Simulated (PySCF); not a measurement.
## One reagent, a row of partners

Four-centre ligand exchange: BH₂Cl ([BH2][Cl]) meets different reagents, and the same bond of it breaks. Each row is one chosen step, not always the lowest open to these reactants.

Gas-phase electronic energies, without zero-point energy, by CCSD(T) at an estimated basis limit (MP2 extrapolated from triple and quadruple zeta, plus CCSD(T) − MP2 in triple zeta); PySCF 2.14 with density fitting (its default auxiliary sets; JK sets also for MP2 and CCSD(T)), def2-TZVPP and QZVPP, frozen cores, on PBE0-D4/def2-TZVP structures. Extrapolation: Hartree–Fock as exp(−7.88 √X), correlation as X^−2.97. All energies, in kJ/mol, count from the separated reactants, without counterpoise correction; the start and end structures are the complexes reached by relaxing down from the saddle, and deeper ones may exist. Brackets give SMILES, or, where every atom is bracketed, only which atoms are joined. Steps whose reference was doubtful or whose search ended elsewhere are left out.

| reactants | products | broken | formed | start structure | saddle | end structure |
| --- | --- | --- | --- | --- | --- | --- |
| BH₂Cl ([BH2][Cl]) + CH₄O ([CH3][OH]) | CH₅BO ([BH2][O][CH3]) + HCl | B–Cl, H–O | B–O, Cl–H | -78.5 | 11.3 | -76.5 |
| BH₂Cl ([BH2][Cl]) + CH₅N ([CH3][NH2]) | CH₆BN ([BH2][NH][CH3]) + HCl | B–Cl, H–N | B–N, Cl–H | -147.4 | -5.2 | -75.7 |
| BH₂Cl ([BH2][Cl]) + HF | BH₂F ([BH2][F]) + HCl | B–Cl, F–H | B–F, Cl–H | -10.2 | ? | -51.6 |

**Question.** What is the height of the saddle for BH₂Cl ([BH2][Cl]) + HF? (Judge from chemistry; the value comes from the calculation.)

**Answer.** Computed: 44.5 kJ/mol relative to the separated reactants, the highest of the series; above its start structure the barrier is 44.5 − (-10.2) ≈ 54.7 kJ/mol.

No T1 diagnostic of these runs exceeds 0.012.

For scale, one of the runs: CCSD(T)/def2-TZVPP, 233 basis functions, launched by `OMP_NUM_THREADS=4 python run.py`. The run took 13 min on 4 CPU threads of an Arm Neoverse V2 (shared host), with 4.2 GiB of host memory at its peak.
